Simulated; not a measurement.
Here is a job for the program.
Input:
```yaml
crystal:
  periodic: [false, false, false]
  atoms:
    - {symbol: C, position_ang: [-1.02179729, 0.00441857, -0.05802083]}
    - {symbol: Cl, position_ang: [0.54796997, -0.00236959, 0.03111544]}
    - {symbol: H, position_ang: [-1.58802518, 0.94412265, -0.09525762]}
    - {symbol: H, position_ang: [-1.59668052, -0.93035099, -0.08557986]}
basis:
  gaussian:
    orbitals: STO-3G
hamiltonian:
  xc: pbe
  dispersion: d3bjatm
total_charge: 1
```

**Question.** What does this run give for the number of basis functions, total energy?

**Answer.** 
The number of basis functions is 16. The total energy is -493.3734 Eh.
